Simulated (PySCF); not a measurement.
Structure elucidation problem

The spectra below were simulated for a compound C$_{7}$H$_{11}$NOSi.

¹H NMR (600 MHz, computed): δ 7.05 (s, 1H), 6.74 (m, 1H), 6.14 (m, 1H), 5.51 (m, 1H), 4.06 (t, 3H), 3.12 (t, 2H), 1.09 (m, 2H).

¹³C{¹H} NMR (computed): δ 169.4 (C), 157.7 (C), 134.6 (CH), 129.9 (CH), 120.4 (CH2), 30.2 (CH2), 8.4 (CH2).

[PySCF 2.14.0 with density-fitted response routines: σ from GIAO-PBE0/pcSseg-1; geometry from GFN2-xTB; one averaged value for each set of equivalent atoms; isolated molecule; no relativistic terms; single conformer]

Chemical shifts δ = σref − σ; TMS for ¹H, ¹³C, all at this level.

Question: Choose the structure that fits.
A. C=Cc1cnc(CC[SiH3])o1
B. CCC1=CC(NC=O)=C[SiH2]1
C. C=C[C@@]1(C#N)CC[SiH2]OC1
D. C/N=C/c1ccc([SiH2]C)o1
E. NCc1cccc(O[SiH3])c1

Answer: A. 

The formula gives 4 degrees of unsaturation (1 ring in the answer). 7 carbon signals for 7 carbons: no two carbons are equivalent. Carbon types of the structure: 2 × C, 2 × CH, 3 × CH2, leaving 3 H on heteroatoms. δC 169.4, 157.7: substituted aromatic carbon next to the ring oxygen. δC 134.6: aromatic CH next to a ring nitrogen. δC 129.9: alkene CH; as expected for a trigonal carbon in a double bond. δC 120.4: terminal =CH2 carbon; the olefinic region. δH 6.74: hydrogen on an alkene CH; a vinylic proton, deshielded by the sp2 carbon and the C=C anisotropy.

The others: CCC1=CC(NC=O)=C[SiH2]1 would give 6 signals for carbon-bound and other non-exchanging H, not 7; NCc1cccc(O[SiH3])c1 would give 6 signals for carbon-bound and other non-exchanging H, not 7; C=C[C@@]1(C#N)CC[SiH2]OC1 would give 11 signals for carbon-bound and other non-exchanging H, not 7; C/N=C/c1ccc([SiH2]C)o1 would give 6 signals for carbon-bound and other non-exchanging H, not 7.

Shifts are as computed. Against solution values, carbons near 30 ppm lie about +3 ppm off and those near 130 ppm about +5 ppm. Of 1211 compounds with measured shifts, 218 miss one by over three times the rms of a fit or turn the order of signals round; such compounds aren't used in these exercises. No couplings were computed; multiplicities are counted from neighbouring protons, with m where these are inequivalent, close in shift, in a saturated or five-membered ring or joined by F or P, and br s for small geminal =CH2 splittings.

Timing: 5 timed runs behind this (PBE0/pcSseg-1 NMR shielding; inputs of 21 atoms) needed 40 s to 4 min of wall time each (median 1.7 min), on one thread of various Arm Neoverse and Intel Xeon processors. The hosts were shared with other jobs, which can slow a run.
